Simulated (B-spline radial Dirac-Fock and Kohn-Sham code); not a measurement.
Ra²⁺: non-radiative channels of the 1s vacancy

System: Ra²⁺, configuration [Xe] 4f14 5d10 6s2 6p6.

These are calculated numbers from a radial atomic solver; the model is independent-particle radiative and Coulomb Auger rates from relativistic LDA hole-state orbitals, with Dirac-Fock energies. Kinetic energies are configuration averages from the vacuum level; the two-hole energies are estimated from single-hole states. The rates lack the Breit term, which in heavy atoms raises K-L1L1 and K-L1L2.

```
transition  kinetic energy (eV)  width (meV)  share (%)
    K-L1L1              65120.1          179        9.4
    K-L1L2              65880.4          277       14.4
    K-L2L2              66542.7         20.8        1.1
    K-L1L3              68951.0          172        9.0
    K-L2L3              69645.4          384       20.0
    K-L3L3              72710.6          131        6.8
    K-L1M1              79708.9         73.1        3.8
    K-L1M2              80031.8         64.0        3.3
    K-L2M1              80452.6         45.4        2.4
    K-L1M3              80745.0         41.7        2.2
    K-L2M3              81492.9         78.3        4.1
    K-L1N1              83383.2         19.0        1.0
    K-L3M1              83496.6         27.4        1.4
    K-L1N2              83531.5         16.6        0.9
    K-L1N3              83716.0         10.7        0.6
    K-L3M2              83823.9         68.5        3.6
    K-L2N1              84135.6         11.2        0.6
    K-L2N3              84469.3         19.4        1.0
    K-L3M3              84541.0         53.8        2.8
    K-L3M4              85062.8         13.0        0.7
    K-L3N2              87325.2         16.8        0.9
    K-L3N3              87510.5         13.4        0.7
    K-M1M2              94492.1         10.7        0.6
    K-M2M3              95523.3         14.2        0.7
```

The listed channels hold 92 % of the non-radiative rate. Summed by principal shells, of 1.92 eV in all: KLL 60.7 %, KLM 26.2 %, KLN 6.7 %, KMM 2.7 %, KLO 1.5 %, KMN 1.4 %.
